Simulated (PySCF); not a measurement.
From computed data to an observable: dipole moment from atomic charges

Al(H)2(Cl)(NH3) (AlClH₅N), SMILES N.[AlH2][Cl] (of its parts, which are bonded in the computed structure), neutral, multiplicity 1. Atoms are numbered in the order given.

```xyz
8

Al     0.8337     0.3999     0.0000
H      1.5301     0.7567     1.3818
H      1.5301     0.7567    -1.3818
Cl    -0.3165    -1.4158     0.0000
N     -0.7634     1.6731     0.0000
H     -1.3374     1.4952    -0.8198
H     -0.5003     2.6544     0.0000
H     -1.3374     1.4952     0.8198
```

The structure is a stationary point at ωB97X-D3(BJ)/def2-TZVP.

Charges (e) from PBE0/def2-TZVPD (PySCF):

```
atom  ESP fit     IAO
----  -------  ------
Al1     0.693   0.657
H2     -0.279  -0.239
H3     -0.279  -0.239
Cl4    -0.384  -0.446
N5     -0.831  -0.646
H6      0.354   0.305
H7      0.371   0.302
H8      0.354   0.305
```

The dipole moment of the full density is 5.83 D.

**Question.** What dipole moment does each set of point charges give, and which comes closer to that of the density?

**Answer.** 
μ = Σ q r, and 1 e Å = 4.8032 D.
ESP fit: Σ q r = (-0.653, 1.052, 0.000) e Å, |μ| = 5.94 D.
IAO: Σ q r = (-0.516, 1.165, 0.000) e Å, |μ| = 6.12 D.
ESP fit comes closer in size. Point charges leave out the atoms' own dipoles (lone pairs, polarised bonds); fits to the potential absorb them, partitions of the density don't.
